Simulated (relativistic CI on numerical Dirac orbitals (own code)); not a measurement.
## Radial parameters of Rf LII

Computed by Dirac-Coulomb-Breit CI, orbitals from a KLI potential per configuration, model QED (radiative potential, 1s self-energy scaled to tabulated hydrogen-like ionisation energies), unscaled Slater integrals (own radial code, finite nucleus).

Slater integrals F^k, G^k are unscaled and averaged over j, outside the closed core [Ar] 3d10 4p6 4d10; ζ comes from projecting the Hamiltonian with its Breit term on Σ l·s of the shell.

- 4s2 4f7: F^2(4f,4f) = 413020, F^4(4f,4f) = 270800, F^6(4f,4f) = 198570, ζ(4f) = 63707 cm⁻¹; <r>(4f) = 0.2574, <r^2>(4f) = 0.07527 (bohr units).
- 4s2 4f6 5s: F^2(4f,4f) = 415390, F^4(4f,4f) = 272450, F^6(4f,4f) = 199800, ζ(4f) = 64554, G^3(4f,5s) = 56146 cm⁻¹; <r>(4f) = 0.2561, <r^2>(4f) = 0.07452, <r>(5s) = 0.4525, <r^2>(5s) = 0.229 (bohr units).
- 4s2 4f5 5s2: F^2(4f,4f) = 417880, F^4(4f,4f) = 274180, F^6(4f,4f) = 201110, ζ(4f) = 65408 cm⁻¹; <r>(4f) = 0.2548, <r^2>(4f) = 0.07374 (bohr units).

Averages of the first 6 configurations, taken without configuration mixing, which lowers the lowest level and can move excited configurations by several eV; other configurations of the list can lie among them:

| Configuration | Parity | States | Average energy above the lowest level (eV) |
| --- | --- | --- | --- |
| 4s2 4f7 | odd | 3432 | 96.7 |
| 4s2 4f6 5s | even | 6006 | 590.7 |
| 4s2 4f5 5s2 | odd | 2002 | 1102.2 |
| 4s 4f8 | even | 6006 | 1667.9 |
| 4f9 | odd | 2002 | 3243.5 |
| 4f7 5s2 | odd | 3432 | 4252.0 |

Time and hardware: the calculation behind this took 1.4 s (wall time) on one thread (processor not recorded).
